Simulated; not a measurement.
Results of a calculation; reference values are marked as such.
Cf2+, 96 electrons, occupied as [Hg] 5f12 6p4 (not the ground configuration).

Code: a radial shooting solver on a logarithmic mesh with Libxc functionals. Model: scalar-relativistic Kohn-Sham, SOGGA, spin-polarised, spherical densities, finite nucleus; open shells are filled with parallel spins first (spin-orbit coupling, left out, can overturn this in heavy ions); Fermi nuclear charge, rms radius 5.84 fm (estimated from 0.836 A^(1/3) + 0.57 fm).

Energy parts (hartree):
part                       energy
total                 -32902.3437
kinetic                39766.5816
electron-nucleus      -84253.1196
Hartree                12105.6622
exchange-correlation    -521.4680

Orbitals (lengths in bohr, moments of r in powers of bohr; r(max) is where P^2 peaks):
orbital  occ.  eigenvalue (hartree)      <r^2>    r(max)
1s up       1             -4977.876  0.0002181  0.007215
1s down     1             -4977.873  0.0002181  0.007215
2s up       1             -954.3877   0.003229   0.04371
2s down     1             -954.3856   0.003229   0.04371
2p up       3             -774.5105   0.002992   0.03807
2p down     3             -774.5077   0.002992   0.03807
3s up       1             -246.0230    0.02070    0.1243
3s down     1             -246.0129    0.02070    0.1243
3p up       3             -196.8077    0.02279    0.1286
3p down     3             -196.7970    0.02279    0.1286
3d up       5             -158.0952    0.01909    0.1055
3d down     5             -158.0863    0.01909    0.1055
4s up       1             -65.16859    0.09424    0.2758
4s down     1             -65.16007    0.09424    0.2758
4p up       3             -49.12885     0.1119    0.2979
4p down     3             -49.12090     0.1119    0.2979
4d up       5             -34.39376     0.1212    0.3004
4d down     5             -34.38502     0.1212    0.3004
4f up       7             -19.29634     0.1159    0.2576
4f down     7             -19.28486     0.1159    0.2577
5s up       1             -15.12473     0.3890    0.5636
5s down     1             -15.09246     0.3885    0.5635
5p up       3             -10.02212     0.5015    0.6299
5p down     3              -9.98318     0.5004    0.6297
5d up       5              -5.05406     0.6869    0.7051
5d down     5              -5.00603     0.6836    0.7044
5f up       7              -0.62189      1.904    0.8850
5f down     5              -0.55351      1.944    0.8800
6s up       1              -2.57087      1.932     1.196
6s down     1              -2.48759      1.931     1.193
6p up       3              -1.42057      3.096     1.458
6p down     1              -1.33841      3.155     1.459

The highest occupied level is 5f down at -15.062 eV. Summed over all electrons, <r^2> = 54.08 bohr^2, which gives a Langevin (diamagnetic) susceptibility term of -42.8 x 10^-6 cm^3/mol. The spin density at the nucleus is -42.98 e/bohr^3 (1s -4.47, 2s 0.32, 3s -5.30, 4s 6.37, 5s -21.90, 6s -17.99). The density falls to 0.001 e/bohr^3 at r = 3.66 bohr.

Timing: the run behind this took 0.36 s (wall time) on one thread (processor not recorded).
